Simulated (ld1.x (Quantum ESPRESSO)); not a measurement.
# Pseudopotential generation for gallium (Ga): PAW, LDA (PZ), scalar-relativistic.

```json
{
  "Element": "Ga (Z = 31)",
  "Generator": "ld1.x (Quantum ESPRESSO) 7.5",
  "Type": "PAW",
  "Functional": "LDA (PZ)",
  "Relativity": "scalar-relativistic",
  "Frozen core": "[Ar]",
  "Valence charge": "13",
  "Reference configuration": "3d10 4s1 4p2",
  "Partial waves": "4s (bound): rcut 1.85, rcutus 1.95 bohr; 4s channel at 2.9 Ry: rcut 1.85, rcutus 1.95 bohr; 4p (bound): rcut 2.25, rcutus 2.40 bohr; 4p channel at 0.25 Ry: rcut 2.25, rcutus 2.40 bohr; 3d (bound): rcut 1.10, rcutus 1.40 bohr; 3d channel at -0.8 Ry: rcut 1.10, rcutus 1.40 bohr",
  "Local potential": "all-electron potential smoothed inside 1.90 bohr (lloc = -1)",
  "Core correction": "a·sin(br)/r model core inside 0.65 bohr",
  "Augmentation charge": "PSQ, radius 1.10 bohr"
}
```

Q: Does the generator finish with these settings?

A: Yes, a potential is produced and its reference levels are reproduced.

Q: Estimate the cutoffs (Ry, on a coarse ladder) from which the occupation-weighted sum of valence levels, in a spherical-Bessel basis at the reference potential, stays within 10 and 1 mRy of its value at 400 Ry.

A: 60 Ry and 100 Ry.

Q: What does a ghost test show?

A: No extra level below or beside the all-electron valence levels (s, p, d, f tested). The logarithmic derivative shows an extra or strongly shifted pseudo pole above the reference energy (s near 1.02 Ry).

Q: Is the overlap operator S = 1 + Σ q|β⟩⟨β| positive definite (Bessel basis up to 400 Ry)?

A: Yes: its lowest eigenvalue is 0.06 (s channel).

Q: Which valence shell sets the plane-wave cutoff?

A: 3d: its level needs 60 Ry to come within 1 mRy, against 10 Ry for 4p.

Q: Tests: 3d10 4s2 4p1; 3d10 4s2 4p0; 3d10 4s1 4p0; 3d10 4s2 4p1.3; 3d10 4s2 4p0.5; 3d9 4s0 4p0; 3d9 4s2 4p1. Which has the largest error in its energy relative to the reference configuration, and how large is it?

A: 3d9 4s0 4p0, with -385 meV (all-electron minus pseudo) on +116.60 eV.

Timing: the run behind this took 1.7 s on one thread (processor not recorded).
